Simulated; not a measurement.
Abridged output of a molecular run:

```
Functional definition: HF
1553 factors; integrals over basis functions are off by at most 7.8e-4 eV
mean field evaluation 1: about -13770.2667 eV, gradient 4.0e1 eV
mean field evaluation 2: about -13770.5106 eV, gradient 4.0e1 eV
mean field evaluation 4: about -13774.4033 eV, gradient 4.3e0 eV
mean field evaluation 8: about -13774.4676 eV, gradient 2.3e-1 eV
mean field -13774.46781859 eV, -506.2023556635 hartree, gradient 5.8e-6 eV, S^2 0.000000; 0 other end points of the search recorded, 0 dependent functions left out
9 core orbitals not correlated: weight in the atoms' cores, before any rotation towards them, 1.000 or more for the frozen orbitals, at most 0.000 for the correlated occupied ones
reference -13774.46781859 eV, -506.2023556635 hartree; 15, 15 occupied and 240, 240 virtual orbitals, 1553 factors
second order -23.70210223 eV of doubles, -0.00000000 eV of singles
cycle   1  -24.20498681 eV  change   -5.0e-1 eV  update   1.0e-1
cycle   2  -24.78596400 eV  change   -5.8e-1 eV  update   3.1e-2
cycle   3  -24.91243690 eV  change   -1.3e-1 eV  update   1.5e-2
cycle   4  -24.90361644 eV  change    8.8e-3 eV  update   3.6e-3
cycle   5  -24.90335074 eV  change    2.7e-4 eV  update   1.4e-3
cycle   6  -24.90402982 eV  change   -6.8e-4 eV  update   3.5e-4
cycle   7  -24.90390504 eV  change    1.2e-4 eV  update   1.1e-4
cycle   8  -24.90388036 eV  change    2.5e-5 eV  update   3.3e-5
perturbative correction -0.94373602 eV, -0.0346816591 hartree
Total energy: -13800.31543497 eV, -507.1522380454 hartree
```

Its atoms:

Z-matrix (Å, degrees):
```
C
C 1 1.500
H 1 1.093 2 111.3
H 1 1.095 2 111.3 3 120.6
H 1 1.095 2 111.3 3 -120.6
Si 2 1.857 1 118.2 3 179.9
C 2 1.332 1 122.6 3 -0.1
F 6 1.602 2 109.3 1 -179.9
H 6 1.486 2 111.3 1 61.0
H 6 1.486 2 111.3 1 -60.9
H 7 1.085 2 121.9 1 -180.0
H 7 1.088 2 121.5 1 0.0
```

(1) Which basis set was used?
A. def2-TZVPP
B. def2-TZVPPD
C. def2-SVPD
D. cc-pV(D+d)Z

(2) Write the keys of the input that set method, charge and spin (a neutral closed shell needs none for the last two).

Answers

(1) A. It gives 264 functions.

(2) 
```yaml
correlation: {method: ccsd_t}
```

Wall-clock time of a run on this molecule (12 atoms): CCSD(T)/def2-TZVPP single point, 2.1 min. It ran on 4 threads of Arm Neoverse V2. The host was shared with other jobs. The program was a development build.
